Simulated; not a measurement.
Singlet and triplet states: CXY, Y = amino. Isolated molecules, 0 K electronic values unless said otherwise. Strings in code marks are SMILES.

Quantity: adiabatic spin-state energy, in eV. Coupled cluster starts from unrestricted HF for open shells and from restricted HF for singlets.

A: `C#C[C]N`: multiplicity 3 minus multiplicity 1
B: `N[C]N`: multiplicity 3 minus multiplicity 1
C: `[CH]N`: multiplicity 3 minus multiplicity 1
D: `[C-]#[N+][C]N`: multiplicity 3 minus multiplicity 1
E: `C=C[C]N`: multiplicity 3 minus multiplicity 1

Question: Put the candidates in order of adiabatic spin-state energy, lowest first, for frozen-core SC-NEVPT2@CASSCF(2e,2o)/cc-pVTZ // PBE0-D3(BJ)/def2-TZVP.

Answer: A (1.23 eV), E (1.27 eV), C (1.51 eV), D (1.75 eV), B (2.40 eV)
